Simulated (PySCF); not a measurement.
A series of related compounds: TiCp*Cl3 (C[c]12->[Ti+]345([Cl])([Cl])([Cl])<-[c]1(C)[c]->3(C)[c-]->4(C)[c]->52C, C₁₀H₁₅Cl₃Ti); TiCp*(NH2)3, C₁₀H₂₁N₃Ti; TiCp*Br3, C₁₀H₁₅Br₃Ti; SMILES C[c]12->[Ti+]345([F])([F])([F])<-[c]1(C)[c]->3(C)[c-]->4(C)[c]->52C, C₁₀H₁₅F₃Ti.

- PBE0-D3(BJ)/def2-SVP geometry
- shieldings: GIAO PBE0/pcSseg-1 (pcSseg-2 on Ti)
- program: PySCF 2.14
- averaged over atoms made equivalent by symmetry, fast rotation or ring inversion, non-relativistic Hamiltonian, one conformer, no solvent

References, each an isolated molecule treated in the same way: TiCl4 for 49Ti (-940.31 ppm).

How does the 49Ti shift change along the series?

Results:


| compound | change | δ (ppm) | HOMO–LUMO gap (eV) |
| --- | --- | --- | --- |
| TiCp*Cl3 | base | -309 | 4.76 |
| TiCp*(NH2)3 | ligand (all three): Cl to NH2 | -721 | 5.91 |
| TiCp*Br3 | ligand (all three): Cl to Br | -6 | 4.49 |
| TiCp*F3 | ligand (all three): Cl to F | -1000 | 5.48 |

Relativistic effects, spin–orbit coupling among them, are left out; they matter for Br and for the light atoms bonded to it. The averaged Br atoms aren't alike in the static structure (σ from 1191 to 1210 ppm); the average presumes fast exchange among these sites.

Time and hardware: 4 timed runs behind this (PBE0/pcSseg-1 Ti:pcSseg-2 NMR shielding; inputs of 29 to 35 atoms) needed 2.4 to 7.3 min of wall time each, on 2 threads of various AMD EPYC and Intel Xeon processors. The hosts were shared, so the times are rough.
